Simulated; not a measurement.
C2H7BO2S can be A, `BSC(O)OC`, or B, `CB(O)SCO`.

Gas-phase electronic energies from the program, PBE0-D4/def2-TZVP geometries. CCSD(T)/CBS is the MP2 limit (def2-TZVPP, def2-QZVPP) plus CCSD(T) − MP2 in def2-TZVPP, frozen cores. DFT in def2-TZVPP. One conformer a species, not always the lowest.

A:

```xyz
13

B    -1.5334   -1.7840    0.2109
S     0.1248   -1.5575   -0.3054
C     0.6679   -0.0251    0.6309
O     1.6494   -0.3269    1.5326
O     1.1412    0.9256   -0.2478
C     0.1507    1.5424   -1.0401
H    -2.0441   -1.0113    0.9659
H    -2.1155   -2.7266   -0.2287
H    -0.2148    0.3135    1.1846
H     2.4662   -0.4938    1.0482
H     0.6487    2.3241   -1.6108
H    -0.6283    1.9918   -0.4128
H    -0.3129    0.8277   -1.7274
```

B:

```xyz
13

C    -1.039    0.535    0.993
B    -1.079    0.110   -0.517
O    -2.295    0.045   -1.125
S     0.386   -0.277   -1.527
C     1.772   -0.122   -0.352
O     2.111   -1.308    0.293
H    -0.374   -0.074    1.610
H    -2.040    0.492    1.425
H    -0.686    1.569    1.084
H    -2.264   -0.198   -2.055
H     2.637    0.172   -0.945
H     1.530    0.685    0.345
H     1.342   -1.630    0.771
```

Problem. Which isomer does CCSD(T)/CBS put lower? Give the gap. (Best estimate.)

Solution. The calculation gave: B, by 254.2 kJ/mol.

Problem. Give E(B) − E(A) in kJ/mol with MP2/def2-TZVPP, B2PLYP, PBE0-D4, CCSD(T)/def2-TZVPP, CCSD/def2-TZVPP, r2SCAN-D4, ωB97M-V. (Estimate.)

Solution. The calculation gave: MP2/def2-TZVPP -259.4, B2PLYP -250.0, PBE0-D4 -250.3, CCSD(T)/def2-TZVPP -249.5, CCSD/def2-TZVPP -251.7, r2SCAN-D4 -250.2, ωB97M-V -251.7. None reverses the order clearly.

Largest T1 diagnostic: 0.014.

In def2-TZVPP, CCSD(T) changes the Hartree–Fock value by −4.6 kJ/mol (the triples alone add +2.2 kJ/mol) and MP2 changes it by −14.5 kJ/mol. From PBE to PBE0 (25 % exact exchange), in def2-TZVPP and without D4, E(B) − E(A) moves by −6.1 kJ/mol.

Wall times of runs on species here (13 atoms): PBE0-D4/def2-TZVPP single point (2 runs), 4 to 6 s each; r2SCAN-D4/def2-TZVPP single point (2 runs), 4.5 to 8.5 s each; MP2/def2-QZVPP single point (2 runs), 6.5 to 9 s each; wB97M-V/def2-TZVPP single point (2 runs), 8 to 12 s each; CCSD(T)/def2-TZVPP single point (2 runs), 9.5 to 14 s each; PBE0-D4/def2-TZVP relaxation (2 runs), 30 to 55 s each. They ran on one NVIDIA H100 GPU, with 2 threads of AMD EPYC 7R13. The hosts and some GPUs were shared, and the program was a development build.
